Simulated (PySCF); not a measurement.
## Does the structure fit the spectrum?

A compound C8H7F3O gives the data below (simulated from a calculation) and was assigned the structure `C=C1C=C(C(F)(F)F)/C1=C/OC`.

13C{1H} NMR (computed): δ 139.1 (C), 135.1 (CH), 134.1 (CH, 2C), 134.0 (C), 133.7 (CH, 2C), 79.0 (CH).

1H NMR (500 MHz, computed): δ 7.95 (d, 2H), 7.75 (m, 2H), 7.75 (m, 1H), 5.16 (m, 1H), 1.98 (br s, 1H).

All values are calculated (PySCF 2.14): geometry from GFN2-xTB, NMR shieldings at PBE0/pcSseg-1/GIAO. No solvent model, relativity neglected, averaged over atoms made equivalent by symmetry, fast rotation or ring inversion, a single conformation.

Scale: TMS for 1H (31.72 ppm) and 13C (186.93 ppm) (reference shieldings calculated alike).

Question: Compare with the shifts computed for the proposed structure, pairing carbons in order of shift.

Answer: Numbering as in the mapped SMILES `[CH2:1]=[C:2]1[CH:3]=[C:4]([C:5]([F:6])([F:7])[F:8])/[C:9]1=[CH:10]/[O:11][CH3:12]`; H(Xn) means a hydrogen on atom n.

```json
{"atom": "C2", "computed for proposal": "149.6", "given list": "139.1", "difference": "+10.5"}
{"atom": "C4", "computed for proposal": "149.5", "given list": "135.1", "difference": "+14.4"}
{"atom": "C3", "computed for proposal": "144.3", "given list": "134.1", "difference": "+10.2"}
{"atom": "C10", "computed for proposal": "143.0", "given list": "134.1", "difference": "+8.9"}
{"atom": "C5", "computed for proposal": "129.9", "given list": "134.0", "difference": "-4.1"}
{"atom": "C9", "computed for proposal": "122.7", "given list": "133.7", "difference": "-11.0"}
{"atom": "C1", "computed for proposal": "112.3", "given list": "133.7", "difference": "-21.4"}
{"atom": "C12", "computed for proposal": "61.1", "given list": "79.0", "difference": "-17.9"}
```

The rms difference is 13.3 ppm and the largest -21.4 ppm at C1 (terminal =CH2 carbon). The proposal also would give 8 carbon signals, not 6. The carbon types in order of shift don't match either: C, C, CH, CH, C, C, CH2, CH3 for the proposal against C, CH, CH, CH, C, CH, CH, CH in the data. The proposal doesn't fit.

Question: Which isomer fits?

Answer: CF3CH(OH)Ph.

1. Carbon types of the structure: 2 × C, 6 × CH, leaving 1 H on heteroatoms.
2. δC 139.1: substituted aromatic carbon.
3. δC 135.1, 134.1, 133.7: aromatic CH; the aromatic region.
4. δC 134.0: CF3 carbon; 3 electronegative neighbours deshield it.
5. δC 79.0: sp3 CH bonded to O, on an aromatic ring; pulled downfield by the heteroatom.

The shifts were computed for this structure.

OH and NH positions are those of a molecule without intermolecular hydrogen bonds; in solution they move with solvent, concentration and temperature, and exchange usually removes their couplings. Splittings by 19F in the carbon and heteronuclear signals aren't shown, as no couplings were computed. Shifts are as computed. Against solution values, carbons near 30 ppm lie about +3 ppm off and those near 130 ppm about +5 ppm. Of 1211 compounds with measured shifts, 218 miss one by over three times the rms of a fit or turn the order of signals round; such compounds aren't used in these exercises. Multiplicities follow the n + 1 count of equivalent neighbours, as no J values were calculated; m marks all less simple cases, F and P coupling included.

Time and hardware: of two timed runs behind this (PBE0/pcSseg-1 NMR shielding; inputs of 19 atoms), the shorter took 41 s of wall time and the longer 48 s, on one thread (processor not recorded).
